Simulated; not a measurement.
Results of a calculation; reference values are marked as such.
All-electron atom: Fr71+ in [Ne] 3s2 3p4 (the NIST ground configuration). Level of theory: scalar-relativistic Kohn-Sham, PBE, spin-unpolarised, spherical densities, point nucleus (a radial shooting solver on a logarithmic mesh with Libxc functionals).

Radial electron density D(r) = 4 pi r^2 rho(r):

```
   r/bohr * D(r) (the largest magnitude, 150, reaches the edge; | marks zero)
 0.001097 |      *
 0.001227 |       *
 0.001362 |        *
 0.001511 |          *
  0.00169 |           *
 0.001875 |             *
 0.002097 |               *
 0.002327 |                 *
 0.002582 |                   *
 0.002888 |                     *
 0.003205 |                        *
 0.003556 |                          *
 0.003977 |                             *
 0.004413 |                                *
 0.004936 |                                   *
 0.005477 |                                     *
 0.006078 |                                       *
 0.006798 |                                         *
 0.007543 |                                           *
 0.008437 |                                            *
 0.009362 |                                            *
  0.01039 |                                            *
  0.01162 |                                           *
  0.01289 |                                          *
  0.01431 |                                        *
    0.016 |                                       *
  0.01775 |                                      *
  0.01986 |                                     *
  0.02204 |                                      *
  0.02445 |                                        *
  0.02735 |                                          *
  0.03035 |                                              *
  0.03367 |                                                 *
  0.03766 |                                                    *
  0.04179 |                                                      *
  0.04674 |                                                     *
  0.05186 |                                                  *
  0.05755 |                                             *
  0.06437 |                                      *
  0.07142 |                               *
  0.07989 |                        *
  0.08864 |                    *
  0.09836 |                  *
     0.11 |                  *
   0.1221 |                   *
   0.1355 |                   *
   0.1515 |                  *
   0.1681 |               *
    0.188 |           *
   0.2086 |       *
   0.2315 |    *
    0.259 | *
   0.2873 |*
   0.3188 *
   0.3566 *
   0.3957 *
   0.4426 *
   0.4911 *
```

D(r) has 3 maxima, at r = 0.00936, 0.0431, 0.132 bohr, and minima at 0.0195, 0.104 bohr, inside which lie 1.91, 10.51 electrons.

The run behind this took 0.07 s of wall time on one thread (processor not recorded).
